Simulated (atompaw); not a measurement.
**I: variants of one PAW (atompaw) potential**

Base potential:

| Item | Value |
| --- | --- |
| Element | iodine |
| Generator | atompaw 4.2.0.5 |
| Type | PAW |
| Functional | PBE |
| Relativity | scalar-relativistic |
| Frozen core | [Ar] 3d10 |
| Valence charge | 25 |
| Reference configuration | 4s2 4p6 4d10 5s2 5p5 |
| Partial waves | 4s (bound): rc 1.35 bohr; 5s (bound): rc 1.30 bohr; 4p (bound): rc 1.50 bohr; 5p (bound): rc 1.50 bohr; 4d (bound): rc 0.95 bohr; 4d channel at 0.25 Ry: rc 1.50 bohr |
| Local potential | bessel scheme, radius 1.25 bohr |
| Core correction | smooth core density matched at 1.45 bohr |
| Augmentation charge | sinc compensation charge, radius 1.45 bohr; PAW radius 1.50 bohr; waves and projectors: custom rrkj gramschmidtortho |

All-electron outer shells of the reference configuration (PBE, scalar-relativistic, ld1.x):

| shell | level (eV) | outermost node (bohr) | outermost maximum (bohr) |
| --- | --- | --- | --- |
| 3p | -859.35 | 0.13 | 0.28 |
| 3d | -605.97 | – | 0.23 |
| 4s | -180.60 | 0.37 | 0.68 |
| 4p | -127.57 | 0.37 | 0.72 |
| 4d | -50.28 | 0.35 | 0.78 |
| 5s | -17.41 | 0.88 | 1.70 |
| 5p | -7.09 | 0.96 | 2.02 |

Cutoffs, loose and tight: the cutoffs (Ry, on a coarse ladder) from which the occupation-weighted sum of valence levels, in a spherical-Bessel basis at the reference potential, stays within 10 and 1 mRy of its value at 400 Ry. They see the waves, projectors and local potential, not the compensation charge or the core. A dash means not determined.

Cutoffs are not given where the Bessel-basis levels miss the radial ones by over 6 mRy, ghosts where they miss by over 20 mRy; a channel whose overlap is not positive is not tested.

```tsv
change	outcome	cutoff, loose	cutoff, tight	bound ghosts
base	generated	160 Ry	300 Ry	none
all radii scaled by about 0.93 (s 1.26, p 1.40, d 0.88 bohr); local potential bessel scheme, radius 1.16 bohr; augmentation sinc compensation charge, radius 1.36 bohr; PAW radius 1.40 bohr; waves and projectors: custom rrkj gramschmidtortho; core correction smooth core density matched at 1.36 bohr	generated	160 Ry	over 300 Ry	none
augmentation besselshape compensation charge, radius 1.45 bohr; PAW radius 1.50 bohr; waves and projectors: custom rrkj gramschmidtortho	generated	160 Ry	300 Ry	none
wave 5s (bound): rc 1.30 bohr becomes 5s (bound): rc 1.44 bohr	generated	160 Ry	300 Ry	none
local potential bessel scheme, radius 0.62 bohr	failed: atompaw: The overlap operator has at least one negative eigenvalue!	–	–	–
wave 5s (bound): rc 1.30 bohr becomes 5s (bound): rc 0.94 bohr	failed: atompaw: The overlap operator has at least one negative eigenvalue!	–	–	–
core correction smooth core density matched at 1.48 bohr	generated	160 Ry	300 Ry	none
augmentation sinc compensation charge, radius 1.45 bohr; PAW radius 1.50 bohr; waves and projectors: custom polynom2 7 10 vanderbiltortho	generated	–	–	not determined
augmentation sinc compensation charge, radius 0.90 bohr; PAW radius 1.50 bohr; waves and projectors: custom rrkj gramschmidtortho	generated	160 Ry	300 Ry	none
wave 4d channel at 0.25 Ry: rc 1.50 bohr becomes 4d channel at -3.46 Ry: rc 1.50 bohr	generated	140 Ry	300 Ry	none
core correction smooth core density matched at 0.66 bohr	generated	160 Ry	300 Ry	none
```

Task: What comes out with this change to the base: core [Kr], valence charge 17; reference 4d10 5s2 5p5; waves now 5s (bound): rc 1.80 bohr; 5s channel at 1.6 Ry: rc 1.80 bohr; 5p (bound): rc 1.80 bohr; 5p channel at 1.2 Ry: rc 1.80 bohr; 4d (bound): rc 1.50 bohr; 4d channel at -3.15 Ry: rc 1.80 bohr; core correction smooth core density matched at 1.20 bohr; augmentation sinc compensation charge, radius 1.30 bohr; PAW radius 1.80 bohr; waves and projectors: custom rrkj gramschmidtortho?

Result: outcome: generated; cutoff, loose: 70 Ry; cutoff, tight: 110 Ry; bound ghosts: none.

Timing: 12 timed runs behind this (2 unconverged or failed) lasted 3.8 to 4.9 s of wall time each (median 4.1 s), on one thread (processor not recorded). Launch command: `atompaw < I.input > I.log`.
